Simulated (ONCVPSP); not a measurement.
Building the ONCV potential for Cl (Z = 17) (PBEsol, fully relativistic).

```json
{
 "Element": "chlorine (Cl)",
 "Generator": "ONCVPSP 4.0.1",
 "Type": "optimised norm-conserving Vanderbilt (ONCV)",
 "Functional": "PBEsol",
 "Relativity": "fully relativistic",
 "Frozen core": "[Ne]",
 "Valence charge": "7",
 "Reference configuration": "3s2 3p4.5 (charge +0.5)",
 "Partial waves": "3s: rc 1.00 bohr, ncon 4, nbas 7, qcut 6 1/bohr, 1 projector; 3p: rc 1.10 bohr, ncon 3, nbas 7, qcut 6.2 1/bohr, 3 projectors, debl 1.7 Ha",
 "Local potential": "polynomial inside 1.00 bohr (lpopt 2, dvloc0 2 Ha)",
 "Core correction": "Teter function, fcfact 5.75, rcfact 1.8"
}
```

Open shells are filled in proportion to 2j + 1.

All-electron outer shells of the reference configuration (PBEsol, scalar-relativistic, ld1.x):

| shell | level (eV) | outermost node (bohr) | outermost maximum (bohr) |
| --- | --- | --- | --- |
| 2s | -258.29 | 0.12 | 0.36 |
| 2p | -197.53 | – | 0.30 |
| 3s | -26.11 | 0.55 | 1.27 |
| 3p | -13.77 | 0.53 | 1.41 |

Does the generator finish with these settings?

No. ONCVPSP 4.0.1 stopped with "optimize: ERROR ps0norm > uunorm, code will stop": the continuity conditions at rc already need more norm inside rc than the all-electron wave has, so norm conservation cannot be met. It happened in the s channel.

Run time: the ONCVPSP run behind this lasted 0.25 s of wall time on one thread (processor not recorded).
